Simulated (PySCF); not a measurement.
NICS in one family of compounds.

Probes without a nucleus sit at each ring's centroid and 1 Å off its mean plane on both sides; NICS is minus the shielding there, NICSzz its component along the normal. Level: GIAO PBE0/pcSseg-1 (PySCF, non-relativistic, gas phase) on the GFN2-xTB geometries, one conformer each. Atom numbers follow the mapped SMILES.

**Question.** Order these rings by mean NICS(1)zz, lowest (most negative) first (ppm).
A. ring C4–N5–N6–C7–S8 in `[CH3:1][CH:2]([CH3:3])[c:4]1[n:5][n:6][cH:7][s:8]1`
B. ring C2–N3–N4–C5–S9 in `[CH3:1][c:2]1[n:3][n:4][c:5]([CH:6]2[CH2:7][CH2:8]2)[s:9]1`
C. ring C5–N6–N7–C8–S10 in `[CH3:1][O:2][C:3](=[O:4])[c:5]1[n:6][n:7][c:8]([CH3:9])[s:10]1`
D. ring C2–N3–N4–C5–S10 in `[CH3:1][c:2]1[n:3][n:4][c:5]([Si:6]([CH3:7])([CH3:8])[CH3:9])[s:10]1`

**Answer.** A (-28.7), D (-27.2), C (-25.5), B (-22.6).

| SMILES | ring | NICS(0) | NICS(1) | NICS(1)zz | HOMA | rms pucker (Å) | ring atoms with four or more neighbours |
| --- | --- | --- | --- | --- | --- | --- | --- |
| CC(C)c1nncs1 | 5-membered ring with 2 N and S; formal bonds all aromatic | -12.8 | -12.6 | -28.7 | 0.70 | 0.00 | 0 |
| Cc1nnc([Si](C)(C)C)s1 | 5-membered ring with 2 N and S; formal bonds all aromatic | -12.0 | -12.3 | -27.2 | 0.65 | 0.00 | 0 |
| COC(=O)c1nnc(C)s1 | 5-membered ring with 2 N and S; formal bonds all aromatic | -11.2 | -11.9 | -25.5 | 0.72 | 0.00 | 0 |
| Cc1nnc(C2CC2)s1 | 5-membered ring with 2 N and S; formal bonds all aromatic | -10.4 | -10.8 | -22.6 | 0.62 | 0.00 | 0 |

NICS(0) gives the same order. The isotropic NICS(1) gives the same order. Over the 4 rings with a HOMA value its correlation coefficient with NICS(1)zz is -0.53. HOMA uses Krygowski's 1993 parameters. NICS(1) and NICS(1)zz are means over the two faces.

Cost: 4 timed runs behind this (PBE0/pcSseg-1 NMR shielding; inputs of 16 to 22 atoms) took 35 s to 2.1 min of wall time each, on one thread of Arm Neoverse V1 or Arm Neoverse V2 (where recorded). Some hosts were shared with other jobs, which can slow a run.
